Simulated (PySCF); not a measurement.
H11NSi4, SMILES [SiH3]N[SiH2][SiH2][SiH3]. Atoms are numbered in the order given.

```xyz
16

Si     2.1786     0.7951     1.1433
N      1.2747     0.6639    -0.3406
Si     0.7094    -0.7859    -1.1396
Si    -1.6244    -0.7420    -1.0256
Si    -1.9297     0.3377     1.0227
H      2.2304    -0.5622     1.7534
H      3.5754     1.2825     0.9276
H      1.5144     1.7480     2.0824
H      1.0293     1.5433    -0.7902
H      1.2109    -1.9422    -0.3424
H      1.2333    -0.9017    -2.5349
H     -2.2392    -2.1037    -1.0353
H     -2.2357     0.0687    -2.1239
H     -3.3319     0.2521     1.5284
H     -1.5657     1.7780     0.8746
H     -1.0183    -0.2788     2.0334
```

Coordinates come from a ωB97X-D3(BJ)/def2-SVP optimisation. This is a generated structure with no PubChem entry under its InChIKey; it may be hypothetical. One conformer was computed; it need not be the lowest.

Calculation: PySCF with CAM-B3LYP/def2-TZVP.

Atomic charges (e):

| atom | Löwdin | meta-Löwdin |
|---|---|---|
| Si1 | 0.17 | [?] |
| N2 | -0.23 | [?] |
| Si3 | 0.09 | 0.55 |
| Si4 | 0.05 | 0.10 |
| Si5 | 0.11 | [?] |
| H6 | -0.04 | [?] |
| H7 | -0.05 | [?] |
| H8 | -0.05 | [?] |
| H9 | 0.18 | 0.24 |
| H10 | -0.02 | -0.10 |
| H11 | -0.04 | -0.11 |
| H12 | -0.03 | [?] |
| H13 | -0.03 | [?] |
| H14 | -0.04 | -0.08 |
| H15 | -0.04 | -0.09 |
| H16 | -0.03 | -0.09 |

Question: Fill in the missing entries. (An estimate is asked for; the answer gives what the named calculation found.)

Answer: 
- Si1, meta-Löwdin: 0.64
- N2, meta-Löwdin: -0.81
- Si5, meta-Löwdin: 0.25
- H6, meta-Löwdin: -0.11
- H7, meta-Löwdin: -0.12
- H8, meta-Löwdin: -0.12
- H12, meta-Löwdin: -0.07
- H13, meta-Löwdin: -0.08

Computed Mayer and Wiberg (Löwdin basis) orders of the bonds:
| bond | Mayer | Wiberg |
|---|---|---|
| Si1–N2 | 1.07 | 1.42 |
| N2–Si3 | 1.05 | 1.39 |
| Si3–Si4 | 0.94 | 1.10 |
| Si4–Si5 | 0.95 | 1.15 |
| Si1–H6 | 0.96 | 0.95 |
| Si1–H7 | 0.95 | 0.97 |
| Si1–H8 | 0.96 | 0.96 |
| N2–H9 | 0.90 | 0.89 |
| Si3–H10 | 0.95 | 0.92 |
| Si3–H11 | 0.94 | 0.93 |
| Si4–H12 | 0.94 | 0.93 |
| Si4–H13 | 0.94 | 0.93 |
| Si5–H14 | 0.96 | 0.96 |
| Si5–H15 | 0.95 | 0.96 |
| Si5–H16 | 0.95 | 0.95 |
